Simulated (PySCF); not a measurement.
Isomers of CH9ClSi3, one conformer each; single-point electronic energies without zero-point terms and without any empirical dispersion term.

Computed with PySCF at PBE0/pcSseg-1, non-relativistic, each on one gas-phase PBE0-D3(BJ)/def2-SVP geometry that isn't relaxed in the solvent. The solvent is an IEF-PCM continuum (cavity from Bondi-type radii × 1.2). Only the electrostatic response of the medium enters.

```tsv
isomer	relative energy, gas (kcal/mol)	dipole (D)
`C[SiH2][SiH2][SiH2]Cl`	0.0	1.69
`C[SiH2][Si@H]([SiH3])Cl`	0.7	2.61
`[SiH2](C([SiH3])[SiH3])Cl`	2.5	1.76
`[SiH3][SiH2][SiH2]CCl`	38.5	1.55
`[SiH3]C([SiH3])([SiH3])Cl`	45.6	1.28
```

**Question.** How do the relative energies look in acetone (ε = 20.49)?

**Answer.** 
```tsv
isomer	relative energy, solvent (kcal/mol)	E(solvent) − E(gas) (kcal/mol)	dipole in solvent (D)
`C[SiH2][SiH2][SiH2]Cl`	0.0	-1.7	2.30
`C[SiH2][Si@H]([SiH3])Cl`	0.2	-2.2	3.47
`[SiH2](C([SiH3])[SiH3])Cl`	2.4	-1.8	2.34
`[SiH3][SiH2][SiH2]CCl`	37.9	-2.2	2.24
`[SiH3]C([SiH3])([SiH3])Cl`	46.3	-1.0	1.84
```

The order is unchanged. Conformers: `[CH3:1][SiH2:2][SiH2:3][SiH2:4][Cl:5]` with C1–Si2–Si3–Si4 41°, Si2–Si3–Si4–Cl5 44°; `[CH3:1][SiH2:2][Si@H:3]([SiH3:4])[Cl:5]` with C1–Si2–Si3–Si4 -59°; `[SiH3:1][CH:2]([SiH3:3])[SiH2:4][Cl:5]` with Si1–C2–Si4–Cl5 38°; `[SiH3:1][SiH2:2][SiH2:3][CH2:4][Cl:5]` with Si1–Si2–Si3–C4 43°, Si2–Si3–C4–Cl5 52°. The gains span 1.2 kcal/mol, the gas-phase energies 45.6 kcal/mol.

Run times: 10 timed runs behind this (PBE0/pcSseg-1 NMR shielding; inputs of 14 atoms) took 15 to 33 s of wall time each (median 18 s), on one thread of various Arm Neoverse processors. The hosts were shared with other jobs.
